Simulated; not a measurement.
## Nudged elastic band run: FH5O2Si

input.yaml

```yaml
crystal:
  periodic: [false, false, false]
  atoms:
    - { symbol: Si, position_ang: [-0.006983, -0.005154, 0.070472] }
    - { symbol: F, position_ang: [-0.324426, -0.229444, 1.651553] }
    - { symbol: O, position_ang: [1.614213, -0.173201, -0.342201] }
    - { symbol: H, position_ang: [1.782572, -1.041884, -0.757886] }
    - { symbol: H, position_ang: [-0.787693, 1.097631, -0.561896] }
    - { symbol: H, position_ang: [-0.551888, -1.299037, -0.502801] }
    - { symbol: O, position_ang: [1.045443, 1.727159, 1.014833] }
    - { symbol: H, position_ang: [1.907436, 1.336938, 0.720392] }
    - { symbol: H, position_ang: [0.919524, 1.410892, 1.936832] }
basis:
  gaussian: { orbitals: "6-31G*" }
hamiltonian:
  xc: lda
neb:
  order_check: false
  images: 5
  f_tol: 0.03
  max_iterations: 60
  final_atoms:
    - { symbol: Si, position_ang: [0.41270053, 0.16772392, -0.08328716] }
    - { symbol: F, position_ang: [-0.86778803, 0.65503611, 2.06748172] }
    - { symbol: O, position_ang: [1.55015375, -0.06655624, -1.27216073] }
    - { symbol: H, position_ang: [1.77866023, -1.00018323, -1.43428591] }
    - { symbol: H, position_ang: [-0.74521167, 0.92291957, -0.63227947] }
    - { symbol: H, position_ang: [0.09282962, -1.19068319, 0.46738337] }
    - { symbol: O, position_ang: [1.19079523, 1.19414669, 1.0151297] }
    - { symbol: H, position_ang: [2.16262403, 1.08727297, 1.04115132] }
    - { symbol: H, position_ang: [0.02343431, 1.05422341, 2.06016516] }
  initial_path:
    images:
      - { positions_ang: [[-0.006983, -0.005154, 0.070472], [-0.324426, -0.229444, 1.651553], [1.614213, -0.173201, -0.342201], [1.782572, -1.041884, -0.757886], [-0.787693, 1.097631, -0.561896], [-0.551888, -1.299037, -0.502801], [1.045443, 1.727159, 1.014833], [1.907436, 1.336938, 0.720392], [0.919524, 1.410892, 1.936832]] }
      - { positions_ang: [[-0.00439139, -0.00775151, 0.05042504], [-0.21522263, -0.13803968, 1.75085898], [1.60423822, -0.12328171, -0.41178671], [1.82313873, -1.02037566, -0.71849495], [-0.75585185, 1.11868225, -0.54465198], [-0.59553677, -1.27300553, -0.48162968], [1.0415679, 1.67642264, 0.87201279], [1.87583601, 1.31832006, 0.8663974], [0.82441979, 1.27292912, 1.84616712]] }
      - { positions_ang: [[-0.00179978, -0.01034901, 0.03037808], [-0.10601926, -0.04663535, 1.85016496], [1.59426343, -0.07336243, -0.48137243], [1.86370545, -0.99886731, -0.6791039], [-0.7240107, 1.1397335, -0.52740796], [-0.63918553, -1.24697406, -0.46045836], [1.03769279, 1.62568628, 0.72919257], [1.84423602, 1.29970213, 1.01240279], [0.72931558, 1.13496624, 1.75550225]] }
      - { positions_ang: [[0.00079183, -0.01294652, 0.01033112], [0.00318411, 0.04476897, 1.94947093], [1.58428865, -0.02344314, -0.55095814], [1.90427218, -0.97735897, -0.63971284], [-0.69216955, 1.16078476, -0.51016395], [-0.6828343, -1.22094259, -0.43928704], [1.03381769, 1.57494992, 0.58637236], [1.81263602, 1.28108419, 1.15840819], [0.63421137, 0.99700336, 1.66483737]] }
      - { positions_ang: [[0.13809473, 0.04727696, -0.02087497], [-0.28713994, 0.24819135, 1.98880786], [1.57291035, -0.03781418, -0.791359], [1.86240153, -0.98496706, -0.90457053], [-0.70985026, 1.08149636, -0.55086912], [-0.42427966, -1.21085612, -0.13706357], [1.08614354, 1.44801551, 0.72929147], [1.92929869, 1.21648045, 1.11932257], [0.43061902, 1.01607671, 1.7966133]] }
      - { positions_ang: [[0.27539763, 0.10750044, -0.05208106], [-0.57746398, 0.45161373, 2.02814479], [1.56153205, -0.05218521, -1.03175987], [1.82053088, -0.99257514, -1.16942822], [-0.72753097, 1.00220796, -0.5915743], [-0.16572502, -1.20076965, 0.1651599], [1.13846938, 1.3210811, 0.87221059], [2.04596136, 1.15187671, 1.08023694], [0.22702667, 1.03515006, 1.92838923]] }
      - { positions_ang: [[0.41270053, 0.16772392, -0.08328716], [-0.86778803, 0.65503611, 2.06748172], [1.55015375, -0.06655624, -1.27216073], [1.77866023, -1.00018323, -1.43428591], [-0.74521167, 0.92291957, -0.63227947], [0.09282962, -1.19068319, 0.46738337], [1.19079523, 1.19414669, 1.0151297], [2.16262403, 1.08727297, 1.04115132], [0.02343431, 1.05422341, 2.06016516]] }
```

Run as:

```bash
$ dft run input.yaml --threads 1 --pin off --max-ram 2048MiB --backend cpu --events-out ev --progress --plain --runs-dir out
```

Output, in part (warnings, iteration lines, the closing report on the highest movable image, with atoms numbered from 0):

```
NEB end point (image 0): max|allowed force component| = 2.985e-2 eV/Å (the criterion of neb.relax_end_points is 1.000e-2)
NEB end point (image 6): max|allowed force component| = 2.731e-2 eV/Å (the criterion of neb.relax_end_points is 1.000e-2)
NEB iter   1: max|band force component| = 5.518e0 eV/Å  barrier→ = 3.2388 eV  barrier← = 2.6000 eV  Δτ_max = 0.2000 Å  (174 SCF iters)
NEB iter   2: max|band force component| = 2.963e0 eV/Å  barrier→ = 1.3441 eV  barrier← = 0.7053 eV  Δτ_max = 0.1991 Å  (152 SCF iters)
NEB iter   3: max|band force component| = 1.180e0 eV/Å  barrier→ = 0.9194 eV  barrier← = 0.2806 eV  Δτ_max = 0.1956 Å  (144 SCF iters)
NEB iter   4: max|band force component| = 7.296e-1 eV/Å  barrier→ = 0.8741 eV  barrier← = 0.2353 eV  Δτ_max = 0.1406 Å  (132 SCF iters)
NEB iter   5: max|band force component| = 5.795e-1 eV/Å  barrier→ = 0.8399 eV  barrier← = 0.2011 eV  Δτ_max = 0.0589 Å  (134 SCF iters)
NEB iter   6: max|band force component| = 3.087e-1 eV/Å  barrier→ = 0.8334 eV  barrier← = 0.1946 eV  CI = image 4  Δτ_max = 0.0702 Å  (130 SCF iters)
NEB iter   7: max|band force component| = 2.451e-1 eV/Å  barrier→ = 0.8341 eV  barrier← = 0.1954 eV  CI = image 4  Δτ_max = 0.0179 Å  (130 SCF iters)
NEB iter   8: max|band force component| = 7.868e-2 eV/Å  barrier→ = 0.8331 eV  barrier← = 0.1943 eV  CI = image 4  Δτ_max = 0.0153 Å  (133 SCF iters)
NEB iter   9: max|band force component| = 5.322e-2 eV/Å  barrier→ = 0.8327 eV  barrier← = 0.1939 eV  CI = image 4  Δτ_max = 0.0047 Å  (128 SCF iters)
NEB iter  10: max|band force component| = 2.400e-2 eV/Å  barrier→ = 0.8326 eV  barrier← = 0.1938 eV  CI = image 4  Δτ_max = 0.0000 Å  (236 SCF iters)
Total energy: -14691.57585426 eV, -539.9054543363 hartree
Atom 0 at     0.246600     0.176565     0.036845 Å, force     0.005644     0.000453    -0.003742 eV/Å
Atom 1 at    -0.623105     0.380275     1.797142 Å, force    -0.004616     0.000207    -0.000473 eV/Å
Atom 2 at     1.634298    -0.053896    -0.891942 Å, force    -0.004321     0.004028    -0.005681 eV/Å
Atom 3 at     1.700041    -0.972545    -1.214266 Å, force    -0.002412     0.000571     0.003496 eV/Å
Atom 4 at    -0.767413     0.992689    -0.689590 Å, force     0.000612     0.000166     0.000847 eV/Å
Atom 5 at    -0.129588    -1.270606     0.237574 Å, force     0.001818    -0.002911     0.003960 eV/Å
Atom 6 at     1.133018     1.380002     1.029593 Å, force     0.005375    -0.007532     0.003280 eV/Å
Atom 7 at     2.090554     1.163055     1.048229 Å, force    -0.003074     0.002327     0.002696 eV/Å
Atom 8 at     0.313793     1.028360     1.875713 Å, force     0.000974     0.002691    -0.004384 eV/Å
Dipole moment:     0.386770    -0.210728     0.086218 e Å
```

The forces met the threshold. A vibrational analysis at the climbing image gives one clearly imaginary mode, 394i cm⁻¹: a first-order saddle point. The orbitals stay closed-shell, which can raise the energy where a bond breaks towards radicals; this wasn't checked here.

Final band (atoms are numbered from 1 in the order of the input):

```
image  path coordinate (Å)  energy (kcal/mol)  Si1–F2 (Å)  O7–H9 (Å)  Si1–O7 (Å)
    0                 0.00                0.0        1.63       0.98        2.24
    1                 0.44                1.5        1.65       0.99        2.16
    2                 0.88                6.2        1.68       1.00        2.06
    3                 1.31               13.1        1.76       1.04        1.93
    4                 1.75               19.2        1.97       1.23        1.79
    5                 2.20               16.1        2.27       1.46        1.72
    6                 2.65               14.7        2.55       1.57        1.69
```

The run took 27 s on 1 thread of AMD EPYC 9R45 96-Core Processor (Zen 5), with other jobs on the host, peak memory 0.17 GiB.
